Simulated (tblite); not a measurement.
Parent: `[CH2:1]=[CH:2][CH2:3][N:4]([SiH3:5])[C:6]1=[CH:7][CH2:8]1` with C1–C2–C3–N4 114°, C2–C3–N4–Si5 86°, C3–N4–C6–C7 -7°, C6H11NSi.

The geometries are computed with GFN2-xTB (gas phase). One conformer each, not checked by frequencies here.

| coordinate of the parent | value |
| --- | --- |
| C1=C2 | 1.319 Å |
| C2–C3 | 1.498 Å |
| C3–N4 | 1.457 Å |
| N4–Si5 | 1.737 Å |
| N4–C6 | 1.349 Å |
| C6=C7 | 1.304 Å |
| C7–C8 | 1.508 Å |
| C6–C8 | 1.490 Å |
| C1–C2–C3 | 124.2° |
| C2–C3–N4 | 111.0° |
| C3–N4–Si5 | 121.7° |
| C3–N4–C6 | 114.7° |
| Si5–N4–C6 | 122.0° |
| N4–C6–C7 | 152.3° |
| N4–C6–C8 | 142.8° |
| C7–C6–C8 | 64.9° |
| C6–C7–C8 | 63.5° |
| C6–C8–C7 | 51.6° |

Question: How does the shared frame change in `[CH2:1]=[CH:2][SiH2:3][N:4]([SiH3:5])[C:6]1=[CH:7][CH2:8]1` with C1–C2–Si3–N4 -4°, C2–Si3–N4–Si5 91°, Si3–N4–C6–C7 172°, C5H11NSi2? Atoms pair as N4 = N4, Si5 = Si5, C6 = C6, C7 = C7, C8 = C8 (parent first).

Answer: 
```
   parent   relative  value in the relative  change
   N4–Si5     N4–Si5                1.749 Å  +0.012
    N4–C6      N4–C6                1.355 Å  +0.006
    C6=C7      C6=C7                1.302 Å  -0.002
    C7–C8      C7–C8                1.509 Å  +0.001
    C6–C8      C6–C8                1.492 Å  +0.002
Si5–N4–C6  Si5–N4–C6                 115.9°    -6.1
 N4–C6–C7   N4–C6–C7                 152.3°     0.0
 N4–C6–C8   N4–C6–C8                 142.8°     0.0
 C7–C6–C8   C7–C6–C8                  64.9°     0.0
 C6–C7–C8   C6–C7–C8                  63.6°    +0.1
 C6–C8–C7   C6–C8–C7                  51.4°    -0.2
```

Of the parent's bonds, N4–Si5 changes most (+0.012 Å). Bonds of the relative outside the shared frame: C1=C2 1.325, C2–Si3 1.884, Si3–N4 1.756 Å. Point group C1 → C1.

Question: How does the shared frame change in `[CH2:1]=[CH:2][SiH2:3][CH2:4][N:5]([SiH3:6])[C:7]1=[CH:8][CH2:9]1` with C1–C2–Si3–C4 119°, C2–Si3–C4–N5 172°, Si3–C4–N5–Si6 95°, C4–N5–C7–C8 -5°, C6H13NSi2? Atoms pair as C3 = C4, N4 = N5, Si5 = Si6, C6 = C7, C7 = C8, C8 = C9 (parent first).

Answer: 
```csv
parent,relative,value in the relative,change
C3–N4,C4–N5,1.455 Å,-0.002
N4–Si5,N5–Si6,1.734 Å,-0.003
N4–C6,N5–C7,1.345 Å,-0.004
C6=C7,C7=C8,1.306 Å,+0.002
C7–C8,C8–C9,1.507 Å,-0.001
C6–C8,C7–C9,1.490 Å,0.000
C3–N4–Si5,C4–N5–Si6,121.5°,-0.2
C3–N4–C6,C4–N5–C7,114.9°,+0.2
Si5–N4–C6,Si6–N5–C7,122.9°,+0.9
N4–C6–C7,N5–C7–C8,151.9°,-0.4
N4–C6–C8,N5–C7–C9,143.2°,+0.4
C7–C6–C8,C8–C7–C9,64.9°,0.0
C6–C7–C8,C7–C8–C9,63.5°,0.0
C6–C8–C7,C7–C9–C8,51.7°,+0.1
```

Of the parent's bonds, N4–Si5 and N4–C6 change most and about equally (-0.004 to -0.003 Å). Bonds of the relative outside the shared frame: C1=C2 1.324, C2–Si3 1.882, Si3–C4 1.917 Å. Point group C1 → C1.

Cost: 3 timed runs behind this (GFN2-xTB geometry optimisation; inputs of 19 to 22 atoms) needed 1.7 to 4 s of wall time each, on one thread of Arm Neoverse V1 or Intel Xeon Platinum 8259CL. The hosts were shared with other jobs.
